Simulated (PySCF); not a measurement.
Input for PySCF:
```python
from pyscf import gto, scf, dft

mol = gto.Mole()
mol.atom = '''
    C    -0.000000   -0.000000   -0.468661
    C     0.000000    0.000000    0.723271
    H    -0.000000   -0.000000   -1.527659
'''
mol.basis = 'sto-3g'
mol.charge = 0
mol.spin = 1
mol.verbose = 5
mol.build()

mf = dft.UKS(mol)
mf.xc = 'm06'
mf.kernel()
```

Question: What is the computed HOMO energy (PySCF with M06/STO-3G)?

Answer: -6.69 eV

Question: Predict the <S^2> from M06/STO-3G.

Answer: 0.785

Question: What dipole moment does M06/STO-3G give?

Answer: 0.33 D

These values belong to the state on which the SCF converged, which isn't shown to be the lowest.
